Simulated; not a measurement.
`[F][In]([Cl])[O][SiH3]` + `C#N` → `N#[C][In]([F])[Cl]` + `O[SiH3]`  (formal exchange of groups at the In–O bond)

Gas-phase electronic energies from the program, PBE0-D4/def2-TZVP geometries. CCSD(T)/CBS adds triple-zeta CCSD(T) − MP2 to the extrapolated MP2 energy (def2 sets, frozen cores). This one scheme is used for every species. Functionals use def2-TZVPP. B3LYP here is the variant with VWN-RPA as its local correlation; programs differ in this. Elements past krypton have def2 core potentials. For In outer-core shells are correlated without core-valence functions, which leaves a few kJ/mol of doubt a bond. One conformer a species, not always the lowest.

`[F][In]([Cl])[O][SiH3]`:

Z-matrix (Å, degrees):
```
Si
O 1 1.641
H 1 1.485 2 107.8
H 1 1.489 2 111.0 3 -119.7
H 1 1.488 2 111.0 3 119.7
In 2 1.946 1 136.1 3 177.5
Cl 6 2.279 2 124.0 1 -179.0
F 6 1.932 2 116.1 1 1.1
```

`C#N`:

Z-matrix (Å, degrees):
```
C
N 1 1.146
H 1 1.069 2 180.0
```

`N#[C][In]([F])[Cl]`:

```xyz
5

N     1.022   -1.240    2.069
C     0.596   -0.699    1.145
In   -0.208    0.284   -0.505
F     0.864    0.414   -2.097
Cl   -2.274    1.241   -0.612
```

`O[SiH3]`:

Cartesian coordinates in Å:
```
O 0.323 -0.525 1.124
Si 0.073 0.150 -0.359
H -0.442 -0.690 1.675
H -0.792 -0.709 -1.214
H 1.412 0.287 -0.974
H -0.575 1.487 -0.252
```

```
             level  ΔE (kcal/mol)  difference from CCSD(T)/CBS
           PBE0-D4            1.2                         -2.3
          BHLYP-D4            2.8                         -0.7
      CAM-B3LYP-D4            2.7                         -0.8
           ωB97M-V            1.4                         -2.1
             B3LYP            2.2                         -1.3
RPA@PBE/def2-TZVPP            1.7                         -1.8
      MP2/def2-SVP            4.9                          1.4
CCSD(T)/def2-TZVPP            1.8                         -1.7
     HF/def2-QZVPP            2.3                         -1.2
    CCSD/CBS(def2)            3.4                         -0.1
       CCSD(T)/CBS            3.5                            0
```

Largest T1 diagnostic among the species: 0.016.

Leaving LDA and LC-ωPBE aside and taking each functional with its dispersion term where it has one, the values, not all of them listed here, spread over 2.4 kcal/mol, from HSE06-D4 to BLYP-D4. From r2SCAN to r2SCAN0 (25 % exact exchange), in def2-TZVPP and without D4, ΔE moves by −0.9 kcal/mol.

CCSD(T)/CBS has its own doubt, a few kJ/mol and more with outer-core shells, so smaller differences from it don't rank the levels.

Wall times of runs on species here (3 to 8 atoms): BLYP-D4/def2-TZVPP single point (4 runs), 0.3 to 2.2 s each on 2 to 4 threads; CCSD(T)/def2-SVP single point (4 runs), 0.25 to 7 s each on 2 to 4 threads; HSE06-D4/def2-TZVPP single point, 2.6 s on 2 threads; CCSD(T)/def2-QZVPP single point, 3.6 s on 2 threads; MP2/def2-QZVPP single point (3 runs), 4.3 to 18 s each on 2 to 4 threads; PBE0-D4/def2-TZVP vibrational analysis (4 runs), 3.6 s to 3.9 min each on 2 to 4 threads. The processor wasn't recorded. The program was a development build.
